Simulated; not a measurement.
The uranium ion U79+, configuration [Ne] 3s2 3p1 (the NIST ground configuration). Calculated with a radial shooting solver on a logarithmic mesh with Libxc functionals: Dirac Kohn-Sham, BLYP, spin-unpolarised, spherical densities, finite nucleus; open shells are shared between the two j in proportion to 2j + 1; Fermi nuclear charge, rms radius 5.8571 fm.

Unscreened Slater integrals over Kohn-Sham orbitals (hartree). Large and small components are both included. Empty in this configuration: 3d3/2.

F0(3p3/2,3p3/2): 6.3411
F2(3p3/2,3p3/2): 3.1215
F0(3p3/2,3p1/2): 6.6751
G2(3p3/2,3p1/2): 3.0682
F0(3p3/2,3s1/2): 6.4445
G1(3p3/2,3s1/2): 4.1190
F0(3p3/2,2p3/2): 8.3856
F2(3p3/2,2p3/2): 2.2652
G0(3p3/2,2p3/2): 0.92178
G2(3p3/2,2p3/2): 1.0114
F0(3p3/2,3d3/2): 6.7616
F2(3p3/2,3d3/2): 3.1325
G1(3p3/2,3d3/2): 3.0577
G3(3p3/2,3d3/2): 2.0958
F0(3p1/2,3p1/2): 7.1002
F0(3p1/2,3s1/2): 6.8034
G1(3p1/2,3s1/2): 4.1044
F0(3p1/2,2p3/2): 9.1853
G2(3p1/2,2p3/2): 1.0360
F0(3p1/2,3d3/2): 7.2044
G1(3p1/2,3d3/2): 3.8325
F0(3s1/2,3s1/2): 6.5730
F0(3s1/2,2p3/2): 8.5340
G1(3s1/2,2p3/2): 0.89840
F0(3s1/2,3d3/2): 6.9074
G2(3s1/2,3d3/2): 2.6501
F0(2p3/2,2p3/2): 16.536
F2(2p3/2,2p3/2): 7.8578
F0(2p3/2,3d3/2): 9.4062
F2(2p3/2,3d3/2): 3.1807
G1(2p3/2,3d3/2): 2.8931
G3(2p3/2,3d3/2): 1.6721
F0(3d3/2,3d3/2): 7.5092
F2(3d3/2,3d3/2): 3.8652

The calculation behind this took 0.09 s of wall time on one thread (processor not recorded).
